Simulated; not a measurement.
The numbers below are computed, except where a source is named.
W+, configuration [Xe] 4f14 5d(3/2: 3, 5/2: 0) 6s1 6p(1/2: 1, 3/2: 0) (not the ground configuration).

Level of theory: Dirac Kohn-Sham, PBE, spin-unpolarised, spherical densities, finite nucleus; Fermi nuclear charge, rms radius 5.3658 fm (a radial shooting solver on a logarithmic mesh with Libxc functionals).

Energy parts (Ry):
part                       energy
total                 -32325.7344
kinetic                36403.1901
electron-nucleus      -80673.2904
Hartree                12593.7371
exchange-correlation    -649.3711

Orbitals (lengths in bohr, moments of r in powers of bohr; r(90%) holds 90 % of the orbital's charge):
| orbital | occ. | eigenvalue (Ry) | <1/r> | <r^4> | <r> | r(90%) |
|---|---|---|---|---|---|---|
| 1s1/2 | 2 | -5099.540 | 87.04 | 5.822e-07 | 0.01835 | 0.0334 |
| 2s1/2 | 2 | -880.2846 | 21.18 | 0.00008711 | 0.07695 | 0.120 |
| 2p1/2 | 2 | -842.0068 | 21.15 | 0.00005245 | 0.06365 | 0.106 |
| 2p3/2 | 4 | -742.5875 | 17.77 | 0.00007642 | 0.07161 | 0.116 |
| 3s1/2 | 2 | -203.3469 | 7.776 | 0.003219 | 0.2006 | 0.295 |
| 3p1/2 | 2 | -186.2577 | 7.692 | 0.002840 | 0.1906 | 0.287 |
| 3p3/2 | 4 | -164.7597 | 6.817 | 0.003753 | 0.2053 | 0.307 |
| 3d3/2 | 4 | -135.9220 | 6.711 | 0.002549 | 0.1797 | 0.280 |
| 3d5/2 | 6 | -131.2466 | 6.504 | 0.002775 | 0.1842 | 0.286 |
| 4s1/2 | 2 | -42.58974 | 3.267 | 0.07575 | 0.4495 | 0.646 |
| 4p1/2 | 2 | -35.49476 | 3.157 | 0.08279 | 0.4546 | 0.662 |
| 4p3/2 | 4 | -30.51327 | 2.853 | 0.1095 | 0.4878 | 0.709 |
| 4d3/2 | 4 | -18.84640 | 2.638 | 0.1411 | 0.5048 | 0.757 |
| 4d5/2 | 6 | -17.92852 | 2.565 | 0.1542 | 0.5162 | 0.774 |
| 4f5/2 | 6 | -3.33697 | 2.101 | 0.4898 | 0.6024 | 0.998 |
| 4f7/2 | 8 | -3.17245 | 2.070 | 0.5275 | 0.6120 | 1.02 |
| 5s1/2 | 2 | -6.60449 | 1.265 | 2.400 | 1.066 | 1.53 |
| 5p1/2 | 2 | -4.49797 | 1.137 | 3.706 | 1.172 | 1.71 |
| 5p3/2 | 4 | -3.76947 | 1.031 | 5.196 | 1.273 | 1.86 |
| 5d3/2 | 3 | -1.08741 | 0.7072 | 29.83 | 1.844 | 2.88 |
| 5d5/2 | 0 | -1.02477 | 0.6827 | 34.27 | 1.907 | 2.98 |
| 6s1/2 | 1 | -1.00919 | 0.4431 | 128.9 | 2.867 | 4.16 |
| 6p1/2 | 1 | -0.62960 | 0.3571 | 306.3 | 3.524 | 5.18 |
| 6p3/2 | 0 | -0.56249 | 0.3287 | 414.7 | 3.811 | 5.59 |

The highest occupied level is 6p1/2 at -8.566 eV. The configuration is held as typed, so some empty levels lie below it. Summed over all electrons, <r^2> = 60.75 bohr^2, which gives a Langevin (diamagnetic) susceptibility term of -48.1 x 10^-6 cm^3/mol. The density falls to 0.001 e/bohr^3 at r = 4.63 bohr.

The calculation behind this took 0.15 s of wall time on one thread (processor not recorded).
